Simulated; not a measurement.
The gradient vanishes at this geometry of H10Si5.

```xyz
15

Si     2.1510    -0.5225     1.4131
Si    -1.6151    -1.6238     0.1189
Si    -0.7326     2.2492     0.5541
Si     0.0301     0.0246     0.4459
Si     2.0760    -0.2507    -0.9100
H      1.7750    -1.9827     1.0964
H     -0.9808    -2.7879    -0.5726
H     -2.1160    -2.0574     1.4599
H     -2.7738    -1.1296    -0.6903
H     -1.7817     2.5430    -0.4719
H     -1.3111     2.4747     1.9158
H      0.4249     3.1765     0.3578
H      0.3761     0.1280    -1.1921
H      2.4482     1.0296    -1.5951
H      2.0112    -1.3367    -1.9403
```
Charge 0, spin multiplicity 1.

### Question
Minimum or saddle, according to PBE/def2-TZVP, restricted?

### Answer
Minimum. Modes (cm⁻¹): 67, 73, 76, 86, 90, 100 (the lowest ones). Another start of this set ends 41.1 kcal/mol lower at this level ([SiH2]1[SiH2][SiH2][SiH2][SiH2]1; C1).
